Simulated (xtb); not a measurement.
H12MgO6, charge +2, singlet, geometry from GFN2-xTB (such geometries of metal compounds can be far from the true shape), atoms displaced at random by about 0.06 Å a coordinate; GFN2-xTB (xtb).

This input is right and runs as meant.

Input for xtb:
```
$ xtb mol.xyz --gfn 2 --chrg 2 --uhf 0 --opt --json

# file mol.xyz
19

Mg    -0.03454038     0.01473431     0.10992366
O     -0.68337699     1.65127981    -0.85206629
H     -1.46997814     1.71770763    -1.35086629
H     -0.28032981     2.41802451    -0.89122318
O      1.54286774     1.13132408     0.67376853
H      1.55823532     1.59619492     1.52307982
H      2.50120951     1.11095067     0.30177608
O      1.00096508    -0.52096831    -1.56929699
H      1.64480590    -1.19908531    -1.61585340
H      1.07346568    -0.04584110    -2.44087903
O     -1.08853102     0.49939158     1.57338150
H     -1.52347839     1.19076428     1.71811520
H     -1.07785994    -0.15729085     2.55942881
O     -1.61363612    -1.00948446    -0.66702312
H     -1.57897289    -1.52911290    -1.49202055
H     -2.52292070    -1.21223808    -0.17684225
O      0.63550645    -1.62715450     0.83370818
H      0.27584160    -2.50600677     0.89040018
H      1.50167626    -1.56488665     1.45360207
```

It converges to -30.28884 Eh.

Edit:
```diff
-$ xtb mol.xyz --gfn 2 --chrg 2 --uhf 0 --opt --json
+$ xtb mol.xyz --gfn 3 --chrg 2 --uhf 0 --opt --json
```

Q: What does the program do after this edit?

A: --gfn 3 names no method. The program accepts it and gives the same energy as the correct input, -30.28884 Eh, so here the slip does no harm.

Edit:
```diff
-$ xtb mol.xyz --gfn 2 --chrg 2 --uhf 0 --opt --json
+$ xtb mol.xyz --gfn 2 --chrg 2 --uhf 0 --opt --gnf2 --json
```

Q: What happens when this is run?

A: An option is misspelt. The program ignores the option; the run is otherwise unchanged.

Edit:
```diff
-$ xtb mol.xyz --gfn 2 --chrg 2 --uhf 0 --opt --json
+$ xtb mol.xyz --gfn 2 --chrg 2 --uhf 0 --opt --iterations 3 --json
```

Q: Predict the outcome of the edited job.

A: --iterations 3 is too few SCF cycles. The run doesn't converge: `-1- scf: Self consistent charge iterator did not converge`.
